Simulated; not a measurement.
The input (input.yaml):

```yaml
crystal:
  periodic: [false, false, false]
  atoms:
    - { symbol: Ga, position_ang: [0.0, 0.0, 0.0] }
    - { symbol: H, position_ang: [0.0, 0.0, 1.82] }
    - { symbol: O, position_ang: [1.5501, 0.0, -0.895] }
    - { symbol: H, position_ang: [1.85, -0.9519, -1.0499] }
    - { symbol: H, position_ang: [-1.3596, 0.0, -0.785] }
    - { symbol: Cl, position_ang: [0.0, 0.0, 3.49] }
magnetization:
  spin_polarized: true
  initial_magnetization: 1
basis:
  gaussian: { orbitals: def2-SVP }
hamiltonian:
  xc: pbe
relax:
  f_tol: 0.15
  max_steps: 25
  restrain:
    - { distance: [1, 5], at: 2.57, k: 30.0 }
    - { distance: [0, 1], at: 1.57, k: 30.0 }
output:
  orbitals: {}
```

Run as:

```bash
$ dft run input.yaml --threads 2 --pin off --max-ram 3072MiB --backend cpu --events-out ev --progress --plain --runs-dir out
```

Hardware: 2 threads of Intel(R) Xeon(R) Platinum 8488C (Sapphire Rapids), with other jobs on the host.

Task: Roughly how long does this run take, and how much memory?

Result: 31 s, with a peak of 0.21 GiB, for 25 ionic steps.
